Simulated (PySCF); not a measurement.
Compound: C₂H₈N₂Si₂.
Numbering: `[N:1]#[C:2][CH2:3][SiH2:4][SiH2:5][NH2:6]` (hydrogens: H7, H8 on C3; H9, H10 on Si4; H11, H12 on Si5; H13, H14 on N6)

The same species was optimised twice, with GFN2-xTB and with PBE0-D3(BJ)/def2-SVP (PySCF), and the same property calculations (PySCF, gas phase) were run on both structures.

```csv
coordinate,GFN2-xTB,PBE0-D3(BJ)/def2-SVP,change
Si4–Si5 (Å),2.311,2.360,+0.049
C2–C3 (Å),1.422,1.446,+0.024
N1≡C2 (Å),1.146,1.160,+0.014
C3–Si4 (Å),1.935,1.922,-0.013
Si5–N6 (Å),1.722,1.734,+0.012
C3–Si4–Si5 (°),111.1,107.4,-3.7
C2–C3–Si4 (°),109.8,110.8,+1.0
N1–C2–C3 (°),177.0,176.2,-0.8
Si4–Si5–N6 (°),106.5,106.4,-0.1
C2–C3–Si4–Si5 (°),-56,-59,-3
C3–Si4–Si5–N6 (°),3,5,+2
```

Rotational constants: A = 2860, B = 1719, C = 1198 MHz (GFN2-xTB) against A = 2748, B = 1756, C = 1200 MHz (PBE0-D3(BJ)/def2-SVP). Point groups within 0.08 Å: C1 and C1.

On the GFN2-xTB structure: lowest singlet, TDDFT (eV) 5.80 [CAM-B3LYP/def2-SVPD]; lowest triplet, Tamm–Dancoff (eV) 5.45 [CAM-B3LYP/def2-SVPD]; isotropic polarisability (au) 88.6 [CAM-B3LYP/def2-SVPD]; HOMO (eV) -8.96 [CAM-B3LYP/def2-SVPD]; LUMO (eV) 0.15 [CAM-B3LYP/def2-SVPD]; dipole (D) 2.83 [CAM-B3LYP/def2-SVPD].

Problem. What do these properties become on the PBE0-D3(BJ)/def2-SVP structure?

Solution. 
```csv
property,level,on GFN2-xTB,on PBE0-D3(BJ)/def2-SVP,change
"lowest singlet, TDDFT (eV)",CAM-B3LYP/def2-SVPD,5.80,5.84,+0.04
"lowest triplet, Tamm–Dancoff (eV)",CAM-B3LYP/def2-SVPD,5.45,5.43,-0.02
isotropic polarisability (au),CAM-B3LYP/def2-SVPD,88.6,90.9,+2.3
HOMO (eV),CAM-B3LYP/def2-SVPD,-8.96,-8.87,+0.09
LUMO (eV),CAM-B3LYP/def2-SVPD,0.15,0.29,+0.14
dipole (D),CAM-B3LYP/def2-SVPD,2.83,2.83,0.00
"energy, GFN2-xTB geometry as zero (kcal/mol)",CAM-B3LYP/def2-SVPD,0.0,-2.3,-2.3
```

The heavy atoms differ by 0.045 Å rms after alignment. Among bonds between heavy atoms Si4–Si5 changes most (+0.049 Å). Changes are differences of the printed values. Neither structure is proved a minimum here.

Shape of the structure used: `[N:1]#[C:2][CH2:3][SiH2:4][SiH2:5][NH2:6]`: C2–C3–Si4–Si5 -59°, C3–Si4–Si5–N6 5°, H–N6–Si5–Si4 58°, H–N6–Si5–Si4 -162°.

Wall-clock times with 14 atoms in the input: PBE0-D3(BJ)/def2-SVP geometry optimisation, 52 s; TDDFT CAM-B3LYP/def2-SVPD (2 runs), 28 s to 2.3 min each. They ran on one thread of Arm Neoverse V1 (where recorded). Each time covers all that its run computed. Some hosts were shared with other jobs.
